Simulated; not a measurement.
All-electron atom: Cm in [Rn] 5f7 6d1 7s2.

Calculated with a radial shooting solver on a logarithmic mesh with Libxc functionals: scalar-relativistic Kohn-Sham, PBE, spin-unpolarised, spherical densities, point nucleus.

Energy parts (eV):
part                       energy
total                  -849693.44
kinetic                1020859.82
electron-nucleus      -2170478.15
Hartree                 313802.51
exchange-correlation    -13877.61

Orbitals (lengths in bohr, moments of r in powers of bohr; <r^-3> diverges for s and p1/2):
orbital,occ.,eigenvalue (eV),<r>,<1/r>,<r^-3>,<r^2>
1s,2,-128985.9,0.01277,133.4,-,0.0002308
2s,2,-24520.08,0.05363,31.43,-,0.003430
2p,6,-20024.50,0.05065,25.51,57110,0.003149
3s,2,-6278.189,0.1385,11.53,-,0.02199
3p,6,-5044.105,0.1439,9.879,14090,0.02404
3d,10,-4049.944,0.1312,9.118,1502,0.02010
4s,2,-1642.346,0.2986,5.041,-,0.1006
4p,6,-1240.344,0.3237,4.376,3790,0.1189
4d,10,-862.2319,0.3351,3.952,371.3,0.1291
4f,14,-470.3127,0.3275,3.613,84.53,0.1250
5s,2,-374.3239,0.6128,2.306,-,0.4196
5p,6,-247.4924,0.6923,1.974,942.0,0.5377
5d,10,-121.0434,0.8043,1.651,76.69,0.7343
5f,7,-6.7996,1.230,1.091,8.522,1.875
6s,2,-56.0525,1.343,0.9857,-,2.016
6p,6,-25.9500,1.682,0.7689,148.0,3.190
6d,1,-2.0068,3.206,0.4116,3.991,12.62
7s,2,-4.5268,3.826,0.3267,-,16.61

The highest occupied level is 6d at -2.007 eV. Summed over all electrons, <r^2> = 97.92 bohr^2, which gives a Langevin (diamagnetic) susceptibility term of -77.6 x 10^-6 cm^3/mol.

Timing: the run behind this needed 0.17 s (wall time) on one thread (processor not recorded).
